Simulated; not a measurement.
`C=CC(=O)OCC` + NH₃ → `C=CC(N)=O` + ethanol  (substitution at a C–O bond)

Program: an electronic-structure code. Geometries: PBE0-D4/def2-TZVP. ΔE: electronic, gas phase. CCSD(T)/CBS is the MP2 limit (def2-TZVPP, def2-QZVPP) plus CCSD(T) − MP2 in def2-TZVPP, frozen cores. This one scheme is used for every species. DFT in def2-TZVPP. Each species was taken in one conformer, which may not be the lowest.

Problem. Is it downhill or uphill in electronic energy at CCSD(T)/CBS, and by how much? (Estimate.)

Solution. Computed: Uphill: ΔE = +17.5 kJ/mol.

Problem. What do these levels give: r2SCAN-D4, B2PLYP, PBE, r2SCAN, PBE0, HF/def2-TZVPP? (An estimate is asked.)

Solution. The program gave: r2SCAN-D4 14.6, B2PLYP 13.1, PBE 7.7, r2SCAN 13.2, PBE0 6.8, HF/def2-TZVPP 9.8 kJ/mol.

Largest T1 diagnostic among the species: 0.015.

In def2-TZVPP, CCSD(T) changes the Hartree–Fock value by +10.1 kJ/mol (the triples alone add +2.8 kJ/mol) and MP2 changes it by +8.5 kJ/mol. The D4 term adds +4.8 kJ/mol with B3LYP and +3.1 kJ/mol with PBE0; it sums over pairs of atoms, weighted by their polarisabilities, and B3LYP, whose exchange is more repulsive, gets the larger term.

B3LYP here is the variant with VWN-RPA as its local correlation; programs differ in this.

Wall times of runs on species here: PBE0-D4/def2-TZVP vibrational analysis (3 runs), 7.5 s to 1.8 min each. They ran on 2 to 4 threads of AMD EPYC 7R13 or Arm Neoverse V1 (where recorded). Some shared hosts; development build.
